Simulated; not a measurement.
Values are calculated unless marked as measured or tabulated.
Species: Md29+. Configuration: [Xe] 4f14 5d4 (the NIST ground configuration). Level of theory: scalar-relativistic Kohn-Sham, LDA (Slater exchange, VWN5 correlation), spin-polarised, spherical densities, finite nucleus; open shells are filled with parallel spins first (spin-orbit coupling, left out, can overturn this in heavy ions); Fermi nuclear charge, rms radius 5.89 fm (estimated from 0.836 A^(1/3) + 0.57 fm) (a radial shooting solver on a logarithmic mesh with Libxc functionals).

Radial electron density D(r) = 4 pi r^2 rho(r):

r (bohr),D(r) (e/bohr),spin D(r)
0.001703,65.38,-0.000729
0.001952,74.69,-0.000821
0.002236,84.68,-0.000915
0.002562,95.17,-0.00101
0.002935,105.9,-0.00110
0.003389,117.2,-0.00118
0.003883,127.2,-0.00125
0.004449,136.1,-0.00129
0.005097,143.4,-0.00131
0.005839,148.4,-0.00130
0.00669,150.8,-0.00123
0.007665,150.4,-0.00109
0.008781,147.3,-0.000815
0.01006,142.3,-0.000250
0.01162,136.3,0.00101
0.01331,131.9,0.00349
0.01525,130.7,0.00846
0.01747,134.6,0.0181
0.02002,144.4,0.0363
0.02293,159.5,0.0689
0.02628,177.3,0.125
0.0301,193.4,0.216
0.03449,203.1,0.357
0.03983,202.4,0.573
0.04563,191.6,0.846
0.05228,175.9,1.17
0.0599,163.5,1.49
0.06862,162.0,1.71
0.07862,173.1,1.74
0.09007,189.8,1.47
0.1032,199.3,0.925
0.1182,191.5,0.304
0.1365,165.6,-0.0282
0.1564,139.0,0.344
0.1792,126.6,1.43
0.2053,132.5,2.71
0.2352,144.5,3.32
0.2695,144.5,2.64
0.3088,124.8,1.06
0.3538,93.60,-0.0211
0.4053,65.83,0.864
0.4681,48.84,4.09
0.5363,40.84,7.57
0.6144,33.16,9.23
0.7039,22.95,8.18
0.8064,12.63,5.40
0.9239,5.327,2.65
1.059,1.670,0.953
1.213,0.3774,0.243
1.389,0.05921,0.0425
1.605,0.005326,0.00421
1.838,0.0003390,0.000288

D(r) has 4 maxima, at r = 0.00702, 0.0368, 0.105, 0.253 bohr, and minima at 0.0148, 0.0649, 0.182 bohr, inside which lie 1.81, 10.66, 30.18 electrons.

Run time: the calculation behind this took 0.28 s on one thread (processor not recorded).
